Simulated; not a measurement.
Fm XXI, configuration [Hg] (the NIST ground configuration). Calculated with a radial shooting solver on a logarithmic mesh with Libxc functionals: Dirac Kohn-Sham, PBE, spin-unpolarised, spherical densities, finite nucleus; Fermi nuclear charge, rms radius 5.89 fm (estimated from 0.836 A^(1/3) + 0.57 fm).

Radial electron density D(r) = 4 pi r^2 rho(r):

r (bohr),D(r) (e/bohr)
0.0005739,18.30
0.0006627,22.03
0.0007593,26.15
0.0008699,30.93
0.001005,36.79
0.001151,43.15
0.001319,50.37
0.001523,58.99
0.001745,68.06
0.001999,78.00
0.002309,89.36
0.002645,100.7
0.00303,112.4
0.0035,124.7
0.004009,135.7
0.004593,145.7
0.005305,154.4
0.006078,160.3
0.006963,163.3
0.008042,163.2
0.009213,160.2
0.01056,155.0
0.01219,148.6
0.01397,143.5
0.016,141.4
0.01848,144.3
0.02117,152.6
0.02426,165.3
0.02801,180.7
0.03209,192.6
0.03677,197.8
0.04246,193.5
0.04865,181.9
0.05574,168.8
0.06437,161.6
0.07375,166.3
0.08449,179.9
0.09758,193.5
0.1118,193.3
0.1281,175.8
0.1479,147.6
0.1695,128.2
0.1942,126.6
0.2242,138.9
0.2569,145.8
0.2943,134.6
0.3399,105.3
0.3894,75.98
0.4461,57.30
0.5152,49.67
0.5903,45.95
0.6763,39.16
0.781,28.35
0.8948,18.04
1.025,10.10
1.184,4.730
1.356,1.942
1.554,0.6332
1.795,0.1387
2.056,0.02248
2.356,0.002350
2.721,0.0001243

D(r) has 4 maxima, at r = 0.00742, 0.0371, 0.105, 0.255 bohr, and minima at 0.0160, 0.0654, 0.184 bohr, inside which lie 2.12, 10.80, 30.19 electrons.

Timing: the run behind this took 0.16 s on one thread (processor not recorded).
